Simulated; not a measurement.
**Nudged elastic band run: C2H7AlF2O**

Input:

```yaml
crystal:
  periodic: [false, false, false]
  atoms:
    - { symbol: Al, position_ang: [-0.69695, -0.374253, 0.120964] }
    - { symbol: O, position_ang: [0.906905, 0.569234, 0.228172] }
    - { symbol: C, position_ang: [0.884321, 1.909917, -0.372954] }
    - { symbol: C, position_ang: [-0.500219, -2.248817, -0.158942] }
    - { symbol: F, position_ang: [-1.777478, 0.572917, -0.657917] }
    - { symbol: H, position_ang: [0.448046, 0.617273, 1.32329] }
    - { symbol: F, position_ang: [-0.563211, 0.13979, 1.798859] }
    - { symbol: H, position_ang: [-0.144944, 2.330085, -0.427981] }
    - { symbol: H, position_ang: [1.525236, 2.600509, 0.210017] }
    - { symbol: H, position_ang: [1.284811, 1.851655, -1.404727] }
    - { symbol: H, position_ang: [-0.400352, -2.800411, 0.785438] }
    - { symbol: H, position_ang: [-1.35752, -2.683303, -0.689318] }
    - { symbol: H, position_ang: [0.391254, -2.484796, -0.755099] }
basis:
  gaussian: { orbitals: STO-3G }
hamiltonian:
  xc: b3lyp
  dispersion: d4
neb:
  order_check: false
  images: 5
  f_tol: 0.03
  max_iterations: 60
  final_atoms:
    - { symbol: Al, position_ang: [-0.61604708, -0.3598759, 0.14810413] }
    - { symbol: O, position_ang: [1.00851989, 0.55759944, 0.25862996] }
    - { symbol: C, position_ang: [0.85032109, 1.88304182, -0.38219845] }
    - { symbol: C, position_ang: [-0.54668365, -2.23586743, -0.16400896] }
    - { symbol: F, position_ang: [-1.5803943, 0.69539519, -0.66420188] }
    - { symbol: H, position_ang: [0.54579515, 0.62093151, 1.33818697] }
    - { symbol: F, position_ang: [-0.49122703, 0.15603387, 1.81815732] }
    - { symbol: H, position_ang: [-0.21435005, 1.96865007, -0.7267763] }
    - { symbol: H, position_ang: [1.09809802, 2.69683135, 0.32580554] }
    - { symbol: H, position_ang: [1.53358459, 1.94601345, -1.25109045] }
    - { symbol: H, position_ang: [-0.27167857, -2.7972048, 0.73852691] }
    - { symbol: H, position_ang: [-1.50919274, -2.63756461, -0.50623646] }
    - { symbol: H, position_ang: [0.19315368, -2.49418396, -0.93309633] }
  initial_path:
    images:
      - { positions_ang: [[-0.69695, -0.374253, 0.120964], [0.906905, 0.569234, 0.228172], [0.884321, 1.909917, -0.372954], [-0.500219, -2.248817, -0.158942], [-1.777478, 0.572917, -0.657917], [0.448046, 0.617273, 1.32329], [-0.563211, 0.13979, 1.798859], [-0.144944, 2.330085, -0.427981], [1.525236, 2.600509, 0.210017], [1.284811, 1.851655, -1.404727], [-0.400352, -2.800411, 0.785438], [-1.35752, -2.683303, -0.689318], [0.391254, -2.484796, -0.755099]] }
      - { positions_ang: [[-0.78720907, -0.42717919, 0.08258765], [0.86608025, 0.6340489, 0.16491252], [0.94350271, 1.96552518, -0.37318939], [-0.50397009, -2.31012373, -0.16406965], [-1.91988619, 0.51661775, -0.62316167], [0.36650085, 0.63820158, 1.2710798], [-0.57376282, 0.16627699, 1.84691545], [-0.04282738, 2.45187035, -0.42218502], [1.60878199, 2.5739435, 0.24827623], [1.3597147, 1.91650842, -1.39293214], [-0.33751051, -2.81018406, 0.7890043], [-1.35156683, -2.80162128, -0.64133571], [0.37205139, -2.51408442, -0.78610037]] }
      - { positions_ang: [[-0.87746814, -0.48010538, 0.04421131], [0.82525549, 0.6988638, 0.10165305], [1.00268442, 2.02113335, -0.37342478], [-0.50772118, -2.37143046, -0.1691973], [-2.06229437, 0.46031851, -0.58840635], [0.2849557, 0.65913016, 1.2188696], [-0.58431463, 0.19276399, 1.8949719], [0.05928924, 2.57365571, -0.41638903], [1.69232798, 2.547378, 0.28653546], [1.43461839, 1.98136184, -1.38113728], [-0.27466902, -2.81995712, 0.7925706], [-1.34561366, -2.91993955, -0.59335342], [0.35284878, -2.54337283, -0.81710175]] }
      - { positions_ang: [[-0.96772721, -0.53303158, 0.00583496], [0.78443074, 0.7636787, 0.03839357], [1.06186614, 2.07674153, -0.37366017], [-0.51147227, -2.43273719, -0.17432495], [-2.20470256, 0.40401926, -0.55365102], [0.20341055, 0.68005873, 1.1666594], [-0.59486645, 0.21925098, 1.94302834], [0.16140586, 2.69544106, -0.41059305], [1.77587397, 2.5208125, 0.32479469], [1.50952209, 2.04621525, -1.36934243], [-0.21182753, -2.82973018, 0.7961369], [-1.3396605, -3.03825783, -0.54537113], [0.33364616, -2.57266125, -0.84810312]] }
      - { positions_ang: [[-0.8505005, -0.47531302, 0.05325802], [0.85912712, 0.69498561, 0.1118057], [0.99135112, 2.01217496, -0.37650627], [-0.5232094, -2.36711393, -0.17088629], [-1.99659981, 0.50114457, -0.59050131], [0.31753875, 0.66034966, 1.22383526], [-0.56031998, 0.19817861, 1.90140467], [0.03615389, 2.4531774, -0.51598747], [1.54994866, 2.57948545, 0.32513164], [1.51754292, 2.01281465, -1.3299251], [-0.23177787, -2.81888839, 0.77693357], [-1.39617124, -2.90469342, -0.53232624], [0.28681534, -2.54650215, -0.87643419]] }
      - { positions_ang: [[-0.73327379, -0.41759446, 0.10068108], [0.93382351, 0.62629252, 0.18521783], [0.92083611, 1.94760839, -0.37935236], [-0.53494652, -2.30149068, -0.16744762], [-1.78849705, 0.59826988, -0.62735159], [0.43166695, 0.64064058, 1.28101111], [-0.5257735, 0.17710624, 1.85978099], [-0.08909808, 2.21091374, -0.62138189], [1.32402334, 2.6381584, 0.32546859], [1.52556376, 1.97941405, -1.29050777], [-0.25172822, -2.80804659, 0.75773024], [-1.45268199, -2.77112902, -0.51928135], [0.23998451, -2.52034306, -0.90476526]] }
      - { positions_ang: [[-0.61604708, -0.3598759, 0.14810413], [1.00851989, 0.55759944, 0.25862996], [0.85032109, 1.88304182, -0.38219845], [-0.54668365, -2.23586743, -0.16400896], [-1.5803943, 0.69539519, -0.66420188], [0.54579515, 0.62093151, 1.33818697], [-0.49122703, 0.15603387, 1.81815732], [-0.21435005, 1.96865007, -0.7267763], [1.09809802, 2.69683135, 0.32580554], [1.53358459, 1.94601345, -1.25109045], [-0.27167857, -2.7972048, 0.73852691], [-1.50919274, -2.63756461, -0.50623646], [0.19315368, -2.49418396, -0.93309633]] }
```

Run as:

```bash
$ dft run input.yaml --threads 1 --pin off --max-ram 2048MiB --backend cpu --events-out ev --progress --plain --runs-dir out
```

Output, in part (warnings, iteration lines, the closing report on the highest movable image, with atoms numbered from 0):

```
NEB end point (image 0): max|allowed force component| = 2.382e-2 eV/Å (the criterion of neb.relax_end_points is 1.000e-2)
NEB end point (image 6): max|allowed force component| = 2.754e-2 eV/Å (the criterion of neb.relax_end_points is 1.000e-2)
NEB iter   1: max|band force component| = 4.961e0 eV/Å  barrier→ = 2.0586 eV  barrier← = 2.0645 eV  Δτ_max = 0.1948 Å  (159 SCF iters)
NEB iter   2: max|band force component| = 1.858e0 eV/Å  barrier→ = 0.2732 eV  barrier← = 0.2792 eV  Δτ_max = 0.2000 Å  (130 SCF iters)
NEB iter   3: max|band force component| = 3.423e0 eV/Å  barrier→ = 0.3106 eV  barrier← = 0.3166 eV  Δτ_max = 0.0935 Å  (123 SCF iters)
NEB iter   4: max|band force component| = 5.734e-1 eV/Å  barrier→ = 0.0350 eV  barrier← = 0.0410 eV  Δτ_max = 0.1003 Å  (126 SCF iters)
NEB iter   5: max|band force component| = 1.852e-1 eV/Å  barrier→ = 0.0237 eV  barrier← = 0.0297 eV  CI = image 2  Δτ_max = 0.1482 Å  (117 SCF iters)
NEB iter   6: max|band force component| = 1.005e-1 eV/Å  barrier→ = 0.0032 eV  barrier← = 0.0092 eV  CI = image 2  Δτ_max = 0.1918 Å  (124 SCF iters)
NEB iter   7: max|band force component| = 2.124e-1 eV/Å  barrier→ = 0.0003 eV  barrier← = 0.0063 eV  CI = image 3  Δτ_max = 0.0706 Å  (119 SCF iters)
NEB iter   8: max|band force component| = 2.956e-1 eV/Å  barrier→ = 0.0004 eV  barrier← = 0.0064 eV  CI = image 1  Δτ_max = 0.0958 Å  (124 SCF iters)
NEB iter   9: max|band force component| = 1.126e-1 eV/Å  barrier→ = -0.0007 eV  barrier← = 0.0053 eV  CI = image 1  Δτ_max = 0.0818 Å  (120 SCF iters)
NEB iter  10: max|band force component| = 9.588e-2 eV/Å  barrier→ = -0.0005 eV  barrier← = 0.0054 eV  CI = image 1  Δτ_max = 0.0115 Å  (122 SCF iters)
NEB iter  11: max|band force component| = 3.292e-2 eV/Å  barrier→ = -0.0006 eV  barrier← = 0.0054 eV  CI = image 1  Δτ_max = 0.0269 Å  (104 SCF iters)
NEB iter  12: max|band force component| = 3.709e-2 eV/Å  barrier→ = -0.0004 eV  barrier← = 0.0056 eV  CI = image 1  Δτ_max = 0.0135 Å  (119 SCF iters)
NEB iter  13: max|band force component| = 1.812e-2 eV/Å  barrier→ = -0.0003 eV  barrier← = 0.0057 eV  CI = image 1  Δτ_max = 0.0135 Å  (196 SCF iters)
NEB iter  14: max|band force component| = 3.230e-2 eV/Å  barrier→ = -0.0003 eV  barrier← = 0.0057 eV  CI = image 1  Δτ_max = 0.0224 Å  (19 SCF iters)
NEB iter  15: max|band force component| = 1.980e-2 eV/Å  barrier→ = -0.0003 eV  barrier← = 0.0057 eV  CI = image 1  Δτ_max = 0.0000 Å  (216 SCF iters)
Total energy: -16057.08836757 eV, -590.0871136229 hartree
Atom 0 at    -0.700364    -0.373758     0.126606 Å, force     0.010292    -0.019550     0.004242 eV/Å
Atom 1 at     0.902870     0.569099     0.231182 Å, force     0.003727     0.008562     0.001747 eV/Å
Atom 2 at     0.886154     1.906567    -0.375816 Å, force     0.001971    -0.000068    -0.009918 eV/Å
Atom 3 at    -0.499287    -2.246220    -0.162174 Å, force    -0.000433     0.001284     0.002651 eV/Å
Atom 4 at    -1.787864     0.574570    -0.640815 Å, force     0.001086     0.007862     0.004695 eV/Å
Atom 5 at     0.445510     0.619645     1.326555 Å, force     0.010001    -0.003748    -0.000527 eV/Å
Atom 6 at    -0.562368     0.138079     1.804940 Å, force    -0.019733     0.002637    -0.001507 eV/Å
Atom 7 at    -0.143875     2.322305    -0.450777 Å, force    -0.004889    -0.002619    -0.000174 eV/Å
Atom 8 at     1.513255     2.602771     0.215812 Å, force     0.000766     0.000405     0.002099 eV/Å
Atom 9 at     1.305772     1.845717    -1.399880 Å, force     0.000734     0.002222     0.000588 eV/Å
Atom 10 at    -0.391475    -2.802061     0.778667 Å, force     0.001078     0.002307    -0.003580 eV/Å
Atom 11 at    -1.357916    -2.681310    -0.689732 Å, force    -0.000829    -0.000490     0.001070 eV/Å
Atom 12 at     0.389486    -2.475605    -0.764764 Å, force    -0.003772     0.001196    -0.001386 eV/Å
Dipole moment:     0.162778     0.276494     0.056449 e Å
```

The run converged. The band force fell under the threshold earlier too, but the program's further tests of the path sent the band on. The highest image is an end point: on this band no image between the ends rises above it. A vibrational analysis next to that end finds imaginary modes (44i cm⁻¹), so it isn't a minimum. Inner images lie up to 0.002 eV below the lower end, so the ends aren't the lowest states on this path. Limits of this set-up: minimal basis.

Final band:

```csv
image,path coordinate (Å),energy (kJ/mol)
0,0.00,0.0
1,0.05,0.0
2,0.32,-0.2
3,0.59,-0.4
4,0.87,-0.6
5,1.14,-0.8
6,1.42,-0.6
```

Time of the run: 4 min on 1 thread of Arm Neoverse V1 (shared host), peak memory 0.12 GiB.
